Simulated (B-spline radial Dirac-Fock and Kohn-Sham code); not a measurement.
## At²⁴⁺: scattering cross sections and density moments

System: the At²⁴⁺ ion, [Kr] 4d10 4f14 5s1.

The run's input, task.json:

```json
{"items": [{
  "Z": 85,
  "q": 24,
  "cfg": [[1, 0, 2], [2, 0, 2], [2, 1, 6], [3, 0, 2], [3, 1, 6], [3, 2, 10], [4, 0, 2], [4, 1, 6], [4, 2, 10], [4, 3, 14], [5, 0, 1]],
  "A": 210,
  "rrms": 5.5391,
  "do": ["scatter"],
  "s": [0.0, 0.07, 0.09, 0.11, 0.13, 0.16, 0.19, 0.23, 0.28, 0.34, 0.41, 0.49, 0.6, 0.72, 0.88, 1.06, 1.29, 1.56, 1.89, 2.29, 2.78, 3.36, 4.08],
  "pz": [0, 0.1, 0.2, 0.3, 0.4, 0.5, 0.6, 0.8, 1.0, 1.2, 1.4, 1.6, 1.8, 2.0, 2.5, 3.0, 4.0, 5.0, 7.0, 10.0, 15.0, 20.0, 30.0, 40.0, 60.0, 100.0],
  "hv_scatter": [1000, 2000, 5000, 8047.8, 17479.3, 20000, 500000, 1000000]
}]}
```

Run with: `python xray_run.py task.json out`

These are calculated numbers from a radial atomic solver; the model is Dirac-Fock densities.

- Sum of ⟨r⟩: 16.66 bohr
- Sum of ⟨r²⟩: 6.838 bohr²
- Sum of ⟨1/r⟩: 661.94 per bohr
- Langevin diamagnetic susceptibility: -5.42 × 10⁻⁶ cm³/mol
- Lamb shielding (α²/3)Σ⟨1/r⟩: 11750 ppm

Coherent scattering is the Thomson cross section weighted by f₀², without anomalous dispersion; incoherent scattering is Klein-Nishina weighted by S. The Lamb formula is the non-relativistic shielding expression. Electron correlation is left out. A dash stands where the photon energy is too low for the impulse approximation behind that column.

```
hν (keV)  coherent (b)  incoherent (b)  incoherent per electron (b)
       1          2462               –                            –
       2          2423               –                            –
       5          2180           1.869                       0.0306
  8.0478          1829           3.967                       0.0650
 17.4793         945.0           10.16                        0.167
      20         806.6           11.52                        0.189
     500         4.239           17.01                        0.279
    1000         1.113           12.70                        0.208
```

Incoherent scattering overtakes coherent scattering between 20 and 500 keV.
